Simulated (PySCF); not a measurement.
**Substituent effects on chemical shifts**

Parent skeleton `[CH3:1][NH:2][SiH:3]([NH2:4])[NH:5][CH3:6]`; one hydrogen on atom 1 is replaced by X. Hydrogens on one atom are averaged.

- shielding tensors at PBE0/pcSseg-1 (GIAO)
- structure optimised with GFN2-xTB
- code: PySCF
- non-relativistic Hamiltonian, single conformer, gas phase, equivalent nuclei averaged

References, each an isolated molecule treated in the same way: ¹³C (186.93 ppm), ²⁹Si (349.16 ppm), ¹H (31.72 ppm) against TMS; ¹⁵N (267.73 ppm) against NH3.

Parent (X = H): C1 30.0, N2 30.1, Si3 -32.0, N4 22.4, N5 30.1, C6 30.0, H(C1) 2.75, H(Si3) 5.17, H(C6) 2.75 ppm. Effects are Δδ = δ(X) − δ(H), positive for deshielding.

**Question.** Order these by the shift of N2, most shielded first.
A. X = cPr
B. X = ethynyl
C. X = CH2CN
D. X = propynyl
E. X = isopropenyl
F. X = CF3

**Answer.** A (+1.8 ppm), E (+8.6 ppm), F (+12.4 ppm), B (+14.5 ppm), C (+17.1 ppm), D (+29.1 ppm).

**Question.** Order these by the shift of H(C1), most shielded first.
A. X = ethynyl
B. X = CF3
C. X = C2H5
D. X = CH=NMe
E. X = CH2SiH3

**Answer.** C (+0.42 ppm), E (+0.55 ppm), B (+0.70 ppm), D (+0.95 ppm), A (+1.17 ppm).

**Question.** Order these by the shift of H(Si3), most shielded first.
A. X = propynyl
B. X = CH2SiH3
C. X = CH2CN
D. X = C2H5
E. X = CH=NMe

**Answer.** E (-0.50 ppm), A (-0.33 ppm), D (-0.14 ppm), B (+0.10 ppm), C (+0.34 ppm).

Experimental scales use liquid or dissolved standards, which lie at an offset from isolated NH3 (liquid NH3: subtract about 20 ppm). Unscaled 15N shifts of sp2 nitrogen come out 20 to 40 ppm too high even then.

Cost: 10 timed runs behind this (PBE0/pcSseg-1 NMR shielding; inputs of 17 to 24 atoms) took 37 s to 1.8 min of wall time each (median 77 s), on one thread of Arm Neoverse N1 or Arm Neoverse V1. The hosts were shared with other jobs.
